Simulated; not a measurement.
Species: Ac. Configuration: [Rn] 6d1 7s2. All-electron calculation, scalar-relativistic Kohn-Sham, r2SCAN, spin-polarised, spherical densities, finite nucleus; open shells are filled with parallel spins first (spin-orbit coupling, left out, can overturn this in heavy ions); meta-GGA in the generalised Kohn-Sham scheme; Fermi nuclear charge, rms radius 5.6697 fm; hard spherical wall at 12 bohr. Program: a radial shooting solver on a logarithmic mesh with Libxc functionals. Some entries of the table are withheld. Estimate them.

orbital  occ.  eigenvalue (hartree)  r(max) (bohr)  <r> (bohr)
1s down     1             -3936.359       0.008616     0.01433
1s up       1             -3936.359       0.008616     0.01433
2s up       1             -727.9986        0.05078     0.06020
2s down     1             -727.9980        0.05078     0.06020
2p up       3             -611.5499        0.04302     0.05562
2p down     3             -611.5494        0.04302     0.05562
3s up       1             -182.0638         0.1434      0.1552
3s down     1             -182.0637         0.1434      0.1552
3p up       3             -149.3254         0.1454      0.1587
3p down     3             -149.3252         0.1454      0.1587
3d up       5             -119.3258         0.1188      0.1443
3d down     5             -119.3255         0.1188      0.1443
4s up       1             -45.54712         0.3203      0.3376
4s down     1             -45.54678         0.3203      0.3376
4p up       3             -34.79764         0.3406      0.3621
4p down     3             -34.79738         0.3406      0.3621
4d up       5             -23.40286         0.3444      0.3772
4d down     5             -23.40251         0.3444      0.3772
4f up       7             -11.16494         0.3027      0.3789
4f down     7             -11.16450         0.3027      0.3789
5s up       1              -9.80786         0.6751      0.7161
5s down     1              -9.80622         0.6751      0.7161
5p up       3              -6.56971         0.7485      0.8053
5p down     3              -6.56821         0.7485      0.8054
5d up       5              -3.00529         0.8559      0.9609
5d down     5              -3.00422         0.8559      0.9609
6s up       1              -1.52890          1.470       1.613
6s down     1              -1.52539          1.468       1.607
6p up       3              -0.76972          1.754       1.987
6p down     3              -0.75653          1.746       1.970
7s up       1              -0.15362          3.767       4.294
7s down     1              -0.13689          3.879       4.467
6d up       1                   (1)          2.644       3.488
6d down     0                   (2)          2.629       3.596
7p up       0              -0.03764          5.053       5.612
7p down     0              -0.02892          5.187       5.638
7d up       0               0.08567          7.792       7.198
7d down     0               0.11477          7.251       6.580

Answer. 
(1) 6d up eigenvalue (hartree): -0.08796
(2) 6d down eigenvalue (hartree): -0.06338

The run behind this took 0.4 s of wall time on one thread (processor not recorded).
